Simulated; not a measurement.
## Nudged elastic band run: CH4NOSi, charge +1

Input:

```yaml
crystal:
  periodic: [false, false, false]
  atoms:
    - { symbol: C, position_ang: [-0.449022, 1.484673, -0.51027] }
    - { symbol: O, position_ang: [0.226051, 0.210118, -0.296042] }
    - { symbol: Si, position_ang: [0.239451, -1.242352, 0.306772] }
    - { symbol: "N", position_ang: [1.022987, -2.413934, 1.027718] }
    - { symbol: H, position_ang: [-1.275314, 1.331974, -1.227847] }
    - { symbol: H, position_ang: [-0.812374, 1.869736, 0.459491] }
    - { symbol: H, position_ang: [0.322319, 2.150662, -0.939399] }
    - { symbol: H, position_ang: [0.725902, -3.390888, 1.179587] }
total_charge: 1
basis:
  gaussian: { orbitals: def2-SVP }
hamiltonian:
  xc: pbe
neb:
  order_check: false
  images: 9
  f_tol: 0.2
  max_iterations: 60
  final_atoms:
    - { symbol: C, position_ang: [-0.45258985, 1.4847418, -0.51170649] }
    - { symbol: O, position_ang: [-0.15668112, 0.06352303, -0.38084794] }
    - { symbol: Si, position_ang: [0.51552193, -1.13297458, 0.38611174] }
    - { symbol: "N", position_ang: [0.46865196, -2.6381906, 0.87397256] }
    - { symbol: H, position_ang: [-1.24172829, 1.54574192, -1.28402385] }
    - { symbol: H, position_ang: [-0.81438635, 1.87213606, 0.45762412] }
    - { symbol: H, position_ang: [0.46241667, 2.00573967, -0.84686395] }
    - { symbol: H, position_ang: [1.21879506, -3.20072831, 1.30574381] }
  initial_path:
    images:
      - { positions_ang: [[-0.449022, 1.484673, -0.51027], [0.226051, 0.210118, -0.296042], [0.239451, -1.242352, 0.306772], [1.022987, -2.413934, 1.027718], [-1.275314, 1.331974, -1.227847], [-0.812374, 1.869736, 0.459491], [0.322319, 2.150662, -0.939399], [0.725902, -3.390888, 1.179587]] }
      - { positions_ang: [[-0.45056607, 1.51231965, -0.50923632], [0.14639609, 0.21977175, -0.27518717], [0.25767923, -1.20502099, 0.3247764], [1.00063365, -2.40373818, 1.04034513], [-1.22534207, 1.19156582, -1.19347249], [-0.79929726, 1.92620051, 0.44811361], [0.34387018, 2.1370371, -0.93985238], [0.72662626, -3.37814665, 1.10452323]] }
      - { positions_ang: [[-0.45211014, 1.53996629, -0.50820263], [0.06674118, 0.2294255, -0.25433235], [0.27590746, -1.16768998, 0.3427808], [0.9782803, -2.39354236, 1.05297226], [-1.17537015, 1.05115764, -1.15909798], [-0.78622051, 1.98266501, 0.43673621], [0.36542135, 2.1234122, -0.94030576], [0.72735051, -3.3654053, 1.02945945]] }
      - { positions_ang: [[-0.45365422, 1.56761294, -0.50716895], [-0.01291373, 0.23907925, -0.23347752], [0.29413569, -1.13035897, 0.36078521], [0.95592695, -2.38334655, 1.06559939], [-1.12539822, 0.91074945, -1.12472347], [-0.77314377, 2.03912952, 0.42535882], [0.38697253, 2.1097873, -0.94075914], [0.72807477, -3.35266395, 0.95439568]] }
      - { positions_ang: [[-0.45519829, 1.59525958, -0.50613526], [-0.09256864, 0.248733, -0.2126227], [0.31236391, -1.09302796, 0.37878961], [0.9335736, -2.37315073, 1.07822652], [-1.07542629, 0.77034127, -1.09034896], [-0.76006702, 2.09559403, 0.41398142], [0.4085237, 2.09616241, -0.94121252], [0.72879903, -3.33992261, 0.8793319]] }
      - { positions_ang: [[-0.45674236, 1.62290623, -0.50510158], [-0.17222354, 0.25838675, -0.19176787], [0.33059214, -1.05569695, 0.39679401], [0.91122025, -2.36295491, 1.09085365], [-1.02545437, 0.62993309, -1.05597446], [-0.74699028, 2.15205853, 0.40260403], [0.43007488, 2.08253751, -0.94166591], [0.72952328, -3.32718126, 0.80426813]] }
      - { positions_ang: [[-0.45591186, 1.59527334, -0.50642256], [-0.16911506, 0.21941401, -0.22958389], [0.3675781, -1.07115247, 0.39465756], [0.82270659, -2.41800205, 1.04747743], [-1.06870915, 0.81309486, -1.10158433], [-0.76046949, 2.09607404, 0.41360805], [0.43654324, 2.06717794, -0.92270551], [0.82737764, -3.30189067, 0.90456326]] }
      - { positions_ang: [[-0.45508135, 1.56764046, -0.50774354], [-0.16600657, 0.18044127, -0.2673999], [0.40456406, -1.086608, 0.3925211], [0.73419293, -2.47304919, 1.00410121], [-1.11196394, 0.99625662, -1.14719421], [-0.77394871, 2.04008954, 0.42461207], [0.44301159, 2.05181837, -0.90374512], [0.92523199, -3.27660008, 1.0048584]] }
      - { positions_ang: [[-0.45425085, 1.54000757, -0.50906453], [-0.16289809, 0.14146852, -0.30521591], [0.44155001, -1.10206353, 0.39038465], [0.64567927, -2.52809632, 0.96072499], [-1.15521872, 1.17941839, -1.19280409], [-0.78742792, 1.98410505, 0.43561609], [0.44947995, 2.03645881, -0.88478473], [1.02308635, -3.25130949, 1.10515353]] }
      - { positions_ang: [[-0.45342035, 1.51237469, -0.51038551], [-0.1597896, 0.10249578, -0.34303192], [0.47853597, -1.11751905, 0.38824819], [0.55716562, -2.58314346, 0.91734877], [-1.19847351, 1.36258015, -1.23841397], [-0.80090714, 1.92812055, 0.4466201], [0.45594831, 2.02109924, -0.86582434], [1.1209407, -3.2260189, 1.20544867]] }
      - { positions_ang: [[-0.45258985, 1.4847418, -0.51170649], [-0.15668112, 0.06352303, -0.38084794], [0.51552193, -1.13297458, 0.38611174], [0.46865196, -2.6381906, 0.87397256], [-1.24172829, 1.54574192, -1.28402385], [-0.81438635, 1.87213606, 0.45762412], [0.46241667, 2.00573967, -0.84686395], [1.21879506, -3.20072831, 1.30574381]] }
```

Command:

```bash
$ dft run input.yaml --threads 1 --pin off --max-ram 2048MiB --backend cpu --events-out ev --progress --plain --runs-dir out
```

Output, in part (warnings, iteration lines, the closing report on the highest movable image, with atoms numbered from 0):

```
NEB end point (image 0): max|allowed force component| = 7.798e-3 eV/Å (the criterion of neb.relax_end_points is 4.000e-2)
NEB end point (image 10): max|allowed force component| = 6.558e-3 eV/Å (the criterion of neb.relax_end_points is 4.000e-2)
NEB iter   1: max|band force component| = 1.783e1 eV/Å  barrier→ = 3.5705 eV  barrier← = 3.5705 eV  Δτ_max = 0.2000 Å  (307 SCF iters)
NEB iter   2: max|band force component| = 4.238e0 eV/Å  barrier→ = 1.9797 eV  barrier← = 1.9797 eV  Δτ_max = 0.2000 Å  (293 SCF iters)
NEB iter   3: max|band force component| = 2.615e0 eV/Å  barrier→ = 1.3656 eV  barrier← = 1.3656 eV  Δτ_max = 0.1972 Å  (279 SCF iters)
NEB iter   4: max|band force component| = 2.036e0 eV/Å  barrier→ = 0.5496 eV  barrier← = 0.5496 eV  Δτ_max = 0.1958 Å  (276 SCF iters)
NEB iter   5: max|band force component| = 9.365e-1 eV/Å  barrier→ = 0.2668 eV  barrier← = 0.2668 eV  Δτ_max = 0.1945 Å  (276 SCF iters)
NEB iter   6: max|band force component| = 1.267e0 eV/Å  barrier→ = 0.1808 eV  barrier← = 0.1808 eV  Δτ_max = 0.0998 Å  (297 SCF iters)
NEB iter   7: max|band force component| = 9.544e-1 eV/Å  barrier→ = 0.1221 eV  barrier← = 0.1221 eV  Δτ_max = 0.1012 Å  (268 SCF iters)
NEB iter   8: max|band force component| = 4.752e-1 eV/Å  barrier→ = 0.0842 eV  barrier← = 0.0842 eV  CI = image 6  Δτ_max = 0.1992 Å  (262 SCF iters)
NEB iter   9: max|band force component| = 7.011e-1 eV/Å  barrier→ = 0.0629 eV  barrier← = 0.0629 eV  CI = image 6  Δτ_max = 0.1015 Å  (288 SCF iters)
NEB iter  10: max|band force component| = 3.307e-1 eV/Å  barrier→ = 0.0488 eV  barrier← = 0.0488 eV  CI = image 6  Δτ_max = 0.1346 Å  (264 SCF iters)
NEB iter  11: max|band force component| = 2.616e-1 eV/Å  barrier→ = 0.0604 eV  barrier← = 0.0604 eV  CI = image 6  Δτ_max = 0.1995 Å  (267 SCF iters)
NEB iter  12: max|band force component| = 6.712e-1 eV/Å  barrier→ = 0.0898 eV  barrier← = 0.0898 eV  CI = image 7  Δτ_max = 0.0997 Å  (287 SCF iters)
NEB iter  13: max|band force component| = 4.928e-1 eV/Å  barrier→ = 0.0357 eV  barrier← = 0.0357 eV  CI = image 6  Δτ_max = 0.1040 Å  (262 SCF iters)
NEB iter  14: max|band force component| = 3.742e-1 eV/Å  barrier→ = 0.0415 eV  barrier← = 0.0415 eV  CI = image 3  Δτ_max = 0.1005 Å  (267 SCF iters)
NEB iter  15: max|band force component| = 4.025e-1 eV/Å  barrier→ = 0.0362 eV  barrier← = 0.0362 eV  CI = image 6  Δτ_max = 0.1002 Å  (274 SCF iters)
NEB iter  16: max|band force component| = 4.232e-1 eV/Å  barrier→ = 0.0367 eV  barrier← = 0.0367 eV  CI = image 4  Δτ_max = 0.1004 Å  (264 SCF iters)
NEB iter  17: max|band force component| = 4.910e-1 eV/Å  barrier→ = 0.0288 eV  barrier← = 0.0288 eV  CI = image 4  Δτ_max = 0.0993 Å  (266 SCF iters)
NEB iter  18: max|band force component| = 3.878e-1 eV/Å  barrier→ = 0.0310 eV  barrier← = 0.0310 eV  CI = image 4  Δτ_max = 0.0997 Å  (273 SCF iters)
NEB iter  19: max|band force component| = 2.390e-1 eV/Å  barrier→ = 0.0312 eV  barrier← = 0.0312 eV  CI = image 4  Δτ_max = 0.0555 Å  (268 SCF iters)
NEB iter  20: max|band force component| = 2.190e-1 eV/Å  barrier→ = 0.0306 eV  barrier← = 0.0306 eV  CI = image 4  Δτ_max = 0.0358 Å  (266 SCF iters)
NEB iter  21: max|band force component| = 9.603e-2 eV/Å  barrier→ = 0.0304 eV  barrier← = 0.0305 eV  CI = image 4  Δτ_max = 0.0000 Å  (538 SCF iters)
Total energy: -12492.16155826 eV, -459.0784697749 hartree
Atom 0 at    -0.454384     1.504832    -0.517336 Å, force     0.013256    -0.003170    -0.001855 eV/Å
Atom 1 at    -0.008881     0.145541    -0.257489 Å, force    -0.037591     0.007826     0.023872 eV/Å
Atom 2 at     0.445518    -1.252861     0.230507 Å, force     0.036194     0.006442    -0.027335 eV/Å
Atom 3 at     0.597226    -2.475312     1.225170 Å, force    -0.015001     0.005407     0.019414 eV/Å
Atom 4 at    -1.349076     1.439662    -1.161962 Å, force    -0.000672    -0.005556    -0.005960 eV/Å
Atom 5 at    -0.690382     1.972397     0.455850 Å, force     0.002185    -0.004034     0.005031 eV/Å
Atom 6 at     0.370703     2.032682    -1.028087 Å, force     0.001752    -0.004679    -0.003286 eV/Å
Atom 7 at     1.089276    -3.366952     1.053358 Å, force    -0.000123    -0.002235    -0.009881 eV/Å
Dipole moment:     0.108694     0.055480    -0.274414 e Å
```

The run converged. The threshold of 0.2 eV/Å is loose, so the images may lie well off the minimum-energy path. Beside the main top the profile has a ripple of under 15 meV (maxima at images 4, 8), which may be a very shallow well or noise. The order of the stationary point at the top wasn't checked. Limits of this set-up: the dipole of an ion depends on the origin.

Final band:

```
image  path coordinate (Å)  energy (kJ/mol)
    0                 0.00              0.0
    1                 0.27              0.2
    2                 0.54              0.7
    3                 0.81              2.1
    4                 1.08              2.9
    5                 1.50              1.2
    6                 1.92              0.6
    7                 2.34              0.2
    8                 2.76              0.7
    9                 3.18              0.4
   10                 3.61              0.0
```

Run time: 4.1 min on 1 thread of AMD EPYC 9R14 (Zen 4), with other jobs on the host, peak memory 0.25 GiB.
